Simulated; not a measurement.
A set of 12 reactions (carbene extrusion), with CCSD(T)/CBS values in kJ/mol:

```
                                                          reaction     ΔE
                        `CB1N=C1C` → `CC1=NB1` + `[CH2]` (triplet)  486.3
                    `CB(F)[SiH3]` → `FB[SiH3]` + `[CH2]` (triplet)  492.9
                                    `CCC(O)(F)F` → `F[C]F` + `CCO`  331.7
                    `C/C(Cl)=C/F` → `F/C=C/Cl` + `[CH2]` (triplet)  457.4
       `C[SiH](Cl)[SiH2]O` → `[CH2]` (triplet) + `O[SiH2][SiH2]Cl`  484.7
                  `NBOC[SiH2]F` → `NBO[SiH2]F` + `[CH2]` (triplet)  250.8
`N[CH2][Al]([OH])[OH]` → `[CH2]` (triplet) + `[NH2][Al]([OH])[OH]`  285.9
               `C[Si]1(Cl)CS1` → `Cl[SiH]1CS1` + `[CH2]` (triplet)  490.3
                        `CN[AsH]O` → `[CH2]` (triplet) + `N[AsH]O`  403.4
                              `BCCBr` → `BCBr` + `[CH2]` (triplet)  423.4
                                     `FC(F)(Br)Br` → Br₂ + `F[C]F`  228.6
                            `FC[SiH](S)Cl` → `[CH]F` + `S[SiH2]Cl`  381.1
```

Program: an electronic-structure code. Geometries: PBE0-D4/def2-TZVP. ΔE: electronic, gas phase. CCSD(T)/CBS adds triple-zeta CCSD(T) − MP2 to the extrapolated MP2 energy (def2 sets, frozen cores). This one scheme is used for every species. Double bonds are as drawn, so ΔE can hold a change between cis and trans. DFT in def2-TZVPP. B3LYP here is the variant with VWN-RPA as its local correlation; programs differ in this. Triplets are unrestricted, without spin–orbit coupling. For As, Br outer-core shells are correlated without core-valence functions, which leaves a few kJ/mol of doubt a bond. Scalar relativity is left out up to krypton. One conformer a species, not always the lowest. Close contacts that the SMILES don't draw, and that count in the energies: Br···B 2.32 Å in `BCBr`.

Q: Give the mean, mean absolute and largest difference (level minus CCSD(T)/CBS, kJ/mol) for: PBE-D4, ωB97X-V, B2PLYP, r2SCAN, PBE0, B3LYP, HF/def2-TZVPP, CCSD/def2-TZVPP, CCSD(T)/def2-TZVPP, MP2/def2-QZVPP, SCS-MP2/def2-QZVPP, HF/CBS(def2), MP2/CBS(def2), CCSD/CBS(def2). (Estimate.)

A: the program gave:
```tsv
level	mean	mean absolute	largest
PBE-D4	10.2	10.6	22.7
ωB97X-V	10.5	10.5	17.8
B2PLYP	-8.5	8.5	-10.9
r2SCAN	-12.0	21.5	-28.5
PBE0	-0.6	7.9	17.8
B3LYP	-16.3	16.3	-21.3
HF/def2-TZVPP	-123.5	123.5	-157.2
CCSD/def2-TZVPP	-19.1	19.1	-24.4
CCSD(T)/def2-TZVPP	-9.8	9.8	-12.5
MP2/def2-QZVPP	11.7	11.7	29.9
SCS-MP2/def2-QZVPP	7.7	7.7	12.6
HF/CBS(def2)	-124.4	124.4	-158.8
MP2/CBS(def2)	16.1	16.1	32.5
CCSD/CBS(def2)	-9.3	9.3	-13.1
```

The largest T1 diagnostic in the set is 0.018, for `[CH]F` (customary mark 0.02).

CCSD(T)/CBS is a level of theory with its own doubt, and the functionals carry their triple-zeta basis error, so these figures describe this set and don't rank the functionals.

Wall times of runs on species here (2 to 13 atoms): PBE-D4/def2-TZVPP single point (27 runs), 0.5 to 3.5 s each on 2 to 4 threads, plus one NVIDIA H100 GPU for one of the runs; PBE0-D4/def2-TZVPP single point (27 runs), 0.5 to 4.7 s each on 2 to 4 threads, plus one NVIDIA H100 GPU for one of the runs; CCSD(T)/def2-QZVPP single point (5 runs), 5.5 to 19 s each on 2 to 4 threads, plus one NVIDIA H100 GPU for 2 of the runs; MP2/def2-QZVPP single point (22 runs), 4.2 to 56 s each on 2 to 4 threads, plus one NVIDIA H100 GPU for one of the runs; CCSD(T)/def2-TZVPP single point (27 runs), 1 s to 6.5 min each on 2 to 4 threads, plus one NVIDIA H100 GPU for 3 of the runs; PBE0-D4/def2-TZVP vibrational analysis (17 runs), 1.9 s to 2.4 min each on 2 to 4 threads. They ran on various AMD EPYC, Arm Neoverse and Intel Xeon processors (where recorded). Some hosts and some GPUs were shared, and the program was a development build.
